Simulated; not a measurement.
One start relaxed at several levels (unnamed code in def2-TZVP; the program runs unrestricted): OV, multiplicity 4.

```xyz
2

V      0.0698    -0.0632    -0.7870
O     -0.0698     0.0632     0.7870
```
Charge 0, spin multiplicity 4.

Bonds are judged by distance (1.2 times the sum of covalent radii, 1.32 for bridging hydrogen, 1.5 where pieces are held stiffly; atoms across a flat four-ring of two O, N, S or halogen bridges, and doubly bridged s-block atoms, are not joined).

The multiplicity alone is fixed; the levels may sit in different spatial states.

```tsv
level	first stationary point	lowering from it (kcal/mol)	final structure	point group	O–V bonds (Å)	lowest mode (cm⁻¹)	rough cost (core-s, shared machine)
PBE	minimum	0.0	same bonds	C∞v	1.584	1029	40
r2SCAN	minimum	0.0	same bonds	C∞v	1.581	1036	100
B3LYP (VWN5)	minimum	0.0	same bonds	C∞v	1.580	1048	50
PBE0	minimum	0.0	same bonds	C∞v	1.568	1070	40
```

No other multiplicity that converged ends lower.
PBE: At the end point <S²> = 3.79.
r2SCAN: At the end point <S²> = 3.82.
B3LYP (VWN5): At the end point <S²> = 3.80.
PBE0: At the end point <S²> = 3.81.
